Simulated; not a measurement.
One change: `C[O][Ga]([OH])[O]C` becomes `C[O][Ga]([O]C)[O]C`.

PBE0-D4/def2-TZVP geometries, multiplicity 1. Each molecule was computed in one conformer, which needn't be the lowest.

Scalar relativity is left out up to krypton.

```tsv
property	`C[O][Ga]([OH])[O]C`
HOMO energy (ωB97M-V/def2-TZVPP) / eV	-10.23
LUMO energy (PBE0/def2-TZVPP) / eV	-0.73
size of the dipole moment (ωB97M-V/def2-TZVPP) / D	0.19
size of the dipole moment (B3LYP/def2-TZVPP) / D	0.20
HOMO–LUMO gap (B3LYP/def2-TZVPP) / eV	6.49
LUMO energy (B3LYP/def2-TZVPP) / eV	-1.09
```

Give the same properties after the change, and the shifts. (An estimate is asked.)

The calculation gave: 
| property | `C[O][Ga]([O]C)[O]C` | shift |
| --- | --- | --- |
| HOMO energy (ωB97M-V/def2-TZVPP) / eV | -10.22 | 0.01 |
| LUMO energy (PBE0/def2-TZVPP) / eV | -0.64 | 0.09 |
| size of the dipole moment (ωB97M-V/def2-TZVPP) / D | 0.00 | -0.19 |
| size of the dipole moment (B3LYP/def2-TZVPP) / D | 0.00 | -0.20 |
| HOMO–LUMO gap (B3LYP/def2-TZVPP) / eV | 6.58 | 0.09 |
| LUMO energy (B3LYP/def2-TZVPP) / eV | -0.98 | 0.11 |

B3LYP here is the variant with VWN-RPA as its local correlation; programs differ in this.

Positive LUMOs are unbound, so they and the gaps depend on the basis.

Wall-clock times of runs on species here (13 to 16 atoms): PBE0-D4/def2-TZVPP single point (2 runs), 3.7 to 7.5 s each; B97M-V/def2-TZVPP single point, 9.5 s; PBE0-D4/def2-TZVP relaxation (2 runs), 20 to 79 s each; PBE0-D4/def2-TZVP vibrational analysis, 2.2 min. They ran on one NVIDIA H100 GPU, with 2 threads of AMD EPYC 7R13. The hosts and some GPUs were shared, and the program was a development build.
